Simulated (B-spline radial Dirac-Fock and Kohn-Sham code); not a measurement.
Method: the independent-particle Dirac-Slater model, thresholds from Dirac-Fock. Computed with a B-spline atomic structure program. Kinetic energies are from the vacuum level. Open shells are spread statistically over j, without multiplet splitting. Without correlation, outer binding energies are uncertain by a few eV, most for open f shells.

Q: A free atom or ion in its tabulated ground configuration is ionised with 4000 eV photons and gives these photoelectron lines. Identify it and assign the lines.

```csv
kinetic energy (eV),relative cross section
1843.1,15.8
2046.9,18.3
2444.8,58.9
2763.7,72.4
2834.0,100.0
3255.5,51.7
3274.5,63.6
3400.4,5.1
3487.2,5.7
3590.6,16.0
3720.6,15.8
3736.4,21.5
3826.8,1.3
3858.5,1.3
3880.0,4.3
3881.0,3.4
3882.7,5.3
```

A: Md⁷⁺, [Rn] 5f8. Binding energies are hν less the kinetic energy: 4s 2156.9 eV, 4p1/2 1953.1 eV, 4p3/2 1555.2 eV, 4d3/2 1236.3 eV, 4d5/2 1166.0 eV, 4f5/2 744.5 eV, 4f7/2 725.5 eV, 5s 599.6 eV, 5p1/2 512.8 eV, 5p3/2 409.4 eV, 5d3/2 279.4 eV, 5d5/2 263.6 eV, 6s 173.2 eV, 6p1/2 141.5 eV, 5f5/2 120.0 eV, 6p3/2 119.0 eV, 5f7/2 117.3 eV.

Q: A free atom or ion in its tabulated ground configuration is ionised with Cr Kα (5414.7 eV) photons and gives these photoelectron lines. Identify it and assign the lines.

```
kinetic energy (eV)  relative cross section
              420.2                    74.6
              692.8                   100.0
             3282.0                     3.7
             3485.7                     4.7
             3883.5                    12.6
             4202.4                    13.6
             4272.7                    18.2
             4694.2                     6.8
             4713.2                     8.2
             4838.4                     1.2
             4925.0                     1.4
             5027.9                     3.4
             5157.2                     2.9
             5172.8                     3.9
             5291.4                    0.30
             5312.7                    0.66
             5315.6                    0.64
             5318.3                    0.77
```

A: Md⁶⁺, [Rn] 5f9. Binding energies are hν less the kinetic energy: 3d3/2 4994.5 eV, 3d5/2 4721.9 eV, 4s 2132.7 eV, 4p1/2 1929.0 eV, 4p3/2 1531.2 eV, 4d3/2 1212.3 eV, 4d5/2 1142.0 eV, 4f5/2 720.5 eV, 4f7/2 701.5 eV, 5s 576.3 eV, 5p1/2 489.7 eV, 5p3/2 386.8 eV, 5d3/2 257.5 eV, 5d5/2 241.9 eV, 6p1/2 123.3 eV, 6p3/2 102.0 eV, 5f5/2 99.06 eV, 5f7/2 96.44 eV.

Q: A free atom or ion in its tabulated ground configuration is ionised with 2000 eV photons and gives these photoelectron lines. Identify it and assign the lines.

```
kinetic energy (eV)  relative cross section
              518.5                    39.4
              680.1                    52.2
              707.3                   100.0
             1680.7                     7.3
             1736.1                     6.1
             1740.2                    11.8
             1826.4                     1.3
             1827.0                     1.8
```

A: Ga⁷⁺, [Ar] 3d6. Binding energies are hν less the kinetic energy: 2s 1481.5 eV, 2p1/2 1319.9 eV, 2p3/2 1292.7 eV, 3s 319.3 eV, 3p1/2 263.9 eV, 3p3/2 259.8 eV, 3d3/2 173.6 eV, 3d5/2 173.0 eV.

Q: A free atom or ion in its tabulated ground configuration is ionised with 6120 eV photons and gives these photoelectron lines. Identify it and assign the lines.

| kinetic energy (eV) | relative cross section |
| --- | --- |
| 4512.1 | 100.0 |
| 5954.7 | 6.0 |
| 6001.2 | 0.37 |
| 6001.6 | 0.72 |

A: Al³⁺, [He] 2s2 2p6. Binding energies are hν less the kinetic energy: 1s 1607.9 eV, 2s 165.3 eV, 2p1/2 118.8 eV, 2p3/2 118.4 eV.

One of the runs behind this took 0.9 s (wall time) on one thread of Arm Neoverse V1. The host was shared with other jobs.
